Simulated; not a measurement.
Reactions of CH₆BFOSSi, SMILES `FCOB[SiH2]S`.

Computed with an electronic-structure code on PBE0-D4/def2-TZVP structures; ΔE is electronic, products minus reactants. CCSD(T)/CBS is the MP2 limit (def2-TZVPP, def2-QZVPP) plus CCSD(T) − MP2 in def2-TZVPP, frozen cores. This one scheme is used for every species. Functionals use def2-TZVPP. B3LYP here is the variant with VWN-RPA as its local correlation; programs differ in this. For Se outer-core shells are correlated without core-valence functions, which leaves a few kJ/mol of doubt a bond. Scalar relativity is left out up to krypton. One conformer a species, not always the lowest.

| reaction | B3LYP-D4 (kJ/mol) | ωB97M-V (kJ/mol) | MP2/CBS(def2) (kJ/mol) | r2SCAN-D4 (kJ/mol) | CCSD(T)/CBS(def2) (kJ/mol) |
| --- | --- | --- | --- | --- | --- |
| `FCOB[SiH2]S` + `C=CCl` → `BOCF` + `C=C(Cl)[SiH2]S` | -29 | -32 | -40 | -25 | -30 |
| `FCOB[SiH2]S` + CH₃SH → `CS[SiH2]S` + `BOCF` | -88 | -91 | -102 | -89 | -90 |
| `FCOB[SiH2]S` + H₂Se → `S[SiH2][SeH]` + `BOCF` | -83 | -87 | -99 | -84 | -87 |
| `FCOB[SiH2]S` + H₂O → `O[SiH2]S` + `BOCF` | -122 | -127 | -128 | -122 | -120 |
| `FCOB[SiH2]S` + `OCO` → `OCO[SiH2]S` + `BOCF` | -121 | -125 | -130 | -118 | -121 |
| `FCOB[SiH2]S` + `[OH][AlH2]` → `[AlH2][O][SiH2]S` + `BOCF` | -145 | -147 | -152 | -141 | -145 |
| `FCOB[SiH2]S` + `C#CO[SiH3]` → `FCOBO[SiH3]` + `C#C[SiH2]S` | -282 | -290 | -307 | -284 | -296 |

Largest T1 diagnostic: 0.013, for `FCOB[SiH2]S`.

Wall times of runs on species here (3 to 12 atoms): PBE0-D4/def2-TZVPP single point (17 runs), 0.2 to 4.7 s each on 2 to 4 threads, plus one NVIDIA H100 GPU for one of the runs; PBE0-D4/def2-TZVP vibrational analysis (14 runs), 0.8 s to 3.1 min each on 2 to 4 threads. They ran on various AMD EPYC, Arm Neoverse and Intel Xeon processors (where recorded). Some hosts and some GPUs were shared, so the times are rough. The program was a development build.
